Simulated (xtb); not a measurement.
Here is a job for xtb.
```
$ xtb mol.xyz --gfn 1 --chrg -1 --etemp 5000 --json

# file mol.xyz
8

C     -2.04914420    -0.45445315     0.14806888
C     -0.64124593    -1.00220188     0.21913453
Se     0.71337818     0.37887409    -0.09588612
H     -2.23218711    -0.02019261    -0.83311408
H     -2.77920323    -1.24914349     0.32796763
H     -2.18435615     0.32680510     0.89383038
H     -0.48249987    -1.77457165    -0.53654602
H     -0.43427087    -1.42468630     1.20476971
```

Q: What is the computed partial charges in atom order (GFN1-xTB run with xtb)?

A: C1 -0.07, C2 -0.06, Se3 -0.62, H4 -0.03, H5 -0.06, H6 -0.03, H7 -0.06, H8 -0.06

Q: Give the total energy (a free energy at this electronic temperature) at the level GFN1-xTB.

A: -10.4239 Eh

Q: Give the HOMO-LUMO gap at the level GFN1-xTB.

A: 3.63 eV
